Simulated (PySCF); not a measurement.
Pu⁵³⁺: ionisation energy

Pu⁵³⁺ [Kr] 4d5 [4d3/2^4 4d5/2^1, M_J = 5/2] → Pu⁵⁴⁺ [Kr] 4d4 [4d3/2^4, M_J = 0], as a difference of total energies. Computed with PySCF 2.14 in an even-tempered Gaussian basis (16 s from 8.3 bohr⁻², ratio 2.8; 14 p from 11 bohr⁻², ratio 2.8; 9 d from 11 bohr⁻², ratio 2.8; 3 f from 42 bohr⁻², ratio 3), with the two-component X2C-1e Hamiltonian. Correlated levels: [Ar] 3d10 frozen; the 90 highest virtual spinors dropped. "Screened" scales the spin-orbit matrix elements by Boettger's factors to mimic the two-electron term; Breit and QED terms are absent.

```
                    method  ionisation energy (eV)
           GHF (spin-free)                  3186.9
          GMP2 (spin-free)                  3186.7
 GHF (screened spin-orbit)                  3145.6
GMP2 (screened spin-orbit)                  3145.3
```

Breit and QED terms and the two-electron picture change are absent.

The spin-free rows relax to the high-spin LS determinant and lack the spin-orbit shift.

The labels give the starting determinants; with spin-orbit coupling the two ends relaxed to ⟨J²⟩ = 8.75, ⟨L²⟩ = 7.18, ⟨S²⟩ = 2.78 and ⟨J²⟩ = 0.00, ⟨L²⟩ = 2.65, ⟨S²⟩ = 2.65.

For comparison: 3146 ± 5 eV (theoretical estimate listed by NIST; NIST Atomic Spectra Database, ionization energies).
